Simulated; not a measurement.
All-electron atom: Rn7+ in [Xe] 4f14 5d10 6s1.

Calculated with a radial shooting solver on a logarithmic mesh with Libxc functionals: Dirac Kohn-Sham, LB94 model potential, spin-unpolarised, spherical densities, finite nucleus; Fermi nuclear charge, rms radius 5.6915 fm.

Energy parts (eV):
kinetic: 762755.10
electron-nucleus: -1631472.22
Hartree: 237995.84
(The LB94 potential has no energy functional, so no total or exchange-correlation energy is given.)

Orbitals (lengths in bohr, moments of r in powers of bohr; r(90%) holds 90 % of the orbital's charge):
\begin{tabular}{lrrrrr}
orbital & occ. & eigenvalue (eV) & r(90%) & <r^2> & <r^4> \\ \hline
1s1/2 & 2 & -98760.77 & 0.0276 & 0.0003146 & 2.772e-07 \\
2s1/2 & 2 & -18066.83 & 0.0983 & 0.004682 & 0.00003881 \\
2p1/2 & 2 & -17410.08 & 0.0855 & 0.003262 & 0.00002253 \\
2p3/2 & 4 & -14639.06 & 0.0980 & 0.004435 & 0.00003861 \\
3s1/2 & 2 & -4511.083 & 0.239 & 0.03028 & 0.001389 \\
3p1/2 & 2 & -4207.461 & 0.231 & 0.02735 & 0.001190 \\
3p3/2 & 4 & -3581.385 & 0.254 & 0.03356 & 0.001761 \\
3d3/2 & 4 & -3080.638 & 0.229 & 0.02541 & 0.001137 \\
3d5/2 & 6 & -2949.339 & 0.235 & 0.02709 & 0.001277 \\
4s1/2 & 2 & -1149.026 & 0.511 & 0.1437 & 0.02969 \\
4p1/2 & 2 & -1014.700 & 0.517 & 0.1445 & 0.03074 \\
4p3/2 & 4 & -858.3390 & 0.566 & 0.1741 & 0.04435 \\
4d3/2 & 4 & -638.5228 & 0.582 & 0.1773 & 0.04887 \\
4d5/2 & 6 & -609.2889 & 0.597 & 0.1870 & 0.05430 \\
4f5/2 & 6 & -322.5292 & 0.630 & 0.1915 & 0.06799 \\
4f7/2 & 8 & -315.3823 & 0.639 & 0.1969 & 0.07175 \\
5s1/2 & 2 & -297.8499 & 1.09 & 0.6545 & 0.6083 \\
5p1/2 & 2 & -248.6660 & 1.15 & 0.7286 & 0.7691 \\
5p3/2 & 4 & -214.8330 & 1.27 & 0.8882 & 1.141 \\
5d3/2 & 4 & -143.6473 & 1.51 & 1.208 & 2.215 \\
5d5/2 & 6 & -138.9569 & 1.55 & 1.278 & 2.475 \\
6s1/2 & 1 & -109.2578 & 2.27 & 2.932 & 11.78 \\
\end{tabular}

The highest occupied level is 6s1/2 at -109.26 eV. The density falls to 0.001 e/bohr^3 at r = 2.76 bohr. Summed over all electrons, <r^2> = 28.13 bohr^2, which gives a Langevin (diamagnetic) susceptibility term of -22.3 x 10^-6 cm^3/mol. For comparison, the ionisation energy in NIST's Atomic Spectra Database is 102 eV (theoretical). In exact Kohn-Sham theory the highest level is minus the ionisation energy, but local and semilocal functionals leave it too shallow, through self-interaction and a potential that decays too fast; potentials with the right tail come closer.

Beside tabulated values, note that spin-unpolarised runs miss the spin-polarisation part of the exchange energy of open shells.

Cost: the calculation behind this needed 0.2 s (wall time) on one thread (processor not recorded).
